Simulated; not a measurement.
Results of a calculation; reference values are marked as such.
The radium ion Ra11+, 77 electrons, occupied as [Xe] 4f14 5d9.

Level of theory: Dirac Kohn-Sham, PBE, spin-unpolarised, spherical densities, finite nucleus; open shells fill j = l - 1/2 first; Fermi nuclear charge, rms radius 5.7211 fm (a radial shooting solver on a logarithmic mesh with Libxc functionals).

Energy parts (eV):
part                       energy
total                  -680471.70
kinetic                 814300.73
electron-nucleus      -1727137.79
Hartree                 244231.19
exchange-correlation    -11865.83

Orbitals (lengths in bohr, moments of r in powers of bohr; r(max) is where P^2 peaks):
| orbital | occ. | eigenvalue (eV) | r(max) |
|---|---|---|---|
| 1s1/2 | 2 | -104064.7 | 0.008784 |
| 2s1/2 | 2 | -19239.38 | 0.05190 |
| 2p1/2 | 2 | -18544.82 | 0.03743 |
| 2p3/2 | 4 | -15469.60 | 0.04586 |
| 3s1/2 | 2 | -4892.686 | 0.1462 |
| 3p1/2 | 2 | -4574.237 | 0.1356 |
| 3p3/2 | 4 | -3874.142 | 0.1525 |
| 3d3/2 | 4 | -3356.434 | 0.1177 |
| 3d5/2 | 6 | -3211.210 | 0.1222 |
| 4s1/2 | 2 | -1320.592 | 0.3265 |
| 4p1/2 | 2 | -1178.514 | 0.3228 |
| 4p3/2 | 4 | -1000.070 | 0.3560 |
| 4d3/2 | 4 | -769.9996 | 0.3448 |
| 4d5/2 | 6 | -736.8056 | 0.3545 |
| 4f5/2 | 6 | -435.6531 | 0.3056 |
| 4f7/2 | 8 | -427.3753 | 0.3099 |
| 5s1/2 | 2 | -397.0098 | 0.6877 |
| 5p1/2 | 2 | -343.5340 | 0.7109 |
| 5p3/2 | 4 | -303.0962 | 0.7812 |
| 5d3/2 | 4 | -223.5345 | 0.8527 |
| 5d5/2 | 5 | -217.3412 | 0.8753 |

The highest occupied level is 5d5/2 at -217.34 eV. The density falls to 0.001 e/bohr^3 at r = 2.23 bohr. For comparison, the ionisation energy in NIST's Atomic Spectra Database is 227 eV (theoretical). In exact Kohn-Sham theory the highest level is minus the ionisation energy, but local and semilocal functionals leave it too shallow, through self-interaction and a potential that decays too fast; potentials with the right tail come closer. Summed over all electrons, <r^2> = 20.53 bohr^2, which gives a Langevin (diamagnetic) susceptibility term of -16.3 x 10^-6 cm^3/mol. The electron density at the nucleus is 4.433e+06 e/bohr^3.

Beside tabulated values, note that spin-unpolarised runs miss the spin-polarisation part of the exchange energy of open shells.

The calculation behind this took 0.22 s of wall time on one thread (processor not recorded).
